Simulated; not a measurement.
Two members of one family (Series BiMe2X), computed with an electronic-structure code in the gas phase; def2 core potentials for Bi, no spin–orbit coupling. Binding counts from free atoms in the multiplicity of their measured ground term, without zero-point energy. A dash marks a value that wasn't run or was left out as unsound. The structures are stationary points that may keep the symmetry of their start.

First: BiMe2Br (singlet, charge 0, PBE0-D4/def2-SVP geometry).

```xyz
10

Bi   -0.905   -0.693   -0.819
C    -0.990    1.324    0.210
H    -0.482    1.238    1.180
H    -2.038    1.617    0.361
H    -0.478    2.068   -0.421
C     1.333   -0.860   -0.508
H     1.661   -1.879   -0.754
H     1.555   -0.638    0.544
H     1.839   -0.135   -1.163
Br   -1.495   -2.042    1.371
```

| level | HOMO (eV) | LUMO (eV) | gap (eV) | vertical IE (eV) | vertical triplet (eV) | binding per atom (eV) |
| --- | --- | --- | --- | --- | --- | --- |
| PBE-D4/def2-SVP | -5.85 | -2.17 | 3.69 | – | – | 3.46 |
| PBE-D4/def2-TZVP | -6.03 | -2.32 | 3.70 | 8.69 | 3.53 | 3.47 |
| r2SCAN-D4/def2-TZVP | -6.28 | -2.14 | 4.14 | 8.82 | 3.62 | 3.40 |
| PBE0-D4/def2-SVP | -6.98 | -1.47 | 5.51 | – | – | 3.40 |
| ωB97X-V/def2-TZVP | -9.23 | 0.29 | 9.52 | – | – | 3.41 |

Second: BiMe2F (singlet, charge 0, PBE0-D4/def2-SVP geometry).

```xyz
10

Bi    0.467    0.134   -1.324
C     0.095   -1.650    0.017
H    -0.960   -1.683    0.326
H     0.740   -1.500    0.894
H     0.370   -2.585   -0.491
C    -0.628    1.526    0.082
H    -0.704    2.534   -0.351
H    -0.032    1.564    1.005
H    -1.633    1.133    0.298
F     2.285    0.527   -0.454
```

Question: Estimate the same table for the second.

Answer: 
| level | HOMO (eV) | LUMO (eV) | gap (eV) | vertical IE (eV) | vertical triplet (eV) | binding per atom (eV) |
| --- | --- | --- | --- | --- | --- | --- |
| PBE-D4/def2-SVP | -5.90 | -1.65 | 4.25 | – | – | 3.59 |
| PBE-D4/def2-TZVP | -6.10 | -1.93 | 4.17 | 8.99 | 3.92 | 3.62 |
| r2SCAN-D4/def2-TZVP | -6.35 | -1.68 | 4.67 | 9.07 | 4.00 | 3.53 |
| PBE0-D4/def2-SVP | -7.07 | -0.88 | 6.18 | – | – | 3.50 |
| ωB97X-V/def2-TZVP | -9.33 | 0.79 | 10.11 | – | – | 3.55 |

Wall time of the runs with 10 atoms in the input: PBE-D4/def2-SVP single point (2 runs), 0.95 to 2.7 s each; PBE0-D4/def2-SVP single point (2 runs), 1.5 to 3.7 s each; PBE-D4/def2-TZVP single point (6 runs), 2.2 to 7.5 s each; PBE0-D4/def2-TZVP single point (2 runs), 2.6 to 7 s each; r2SCAN-D4/def2-TZVP single point (6 runs), 4.4 to 11 s each; wB97X-V/def2-TZVP single point (2 runs), 7.5 to 13 s each; PBE0-D4/def2-SVP relaxation (2 runs), 11 to 77 s each. They ran on 4 threads of Arm Neoverse V2 or Intel Xeon at 2.5 GHz. Each time covers all that its run computed. The hosts were shared, and the program was a development build.
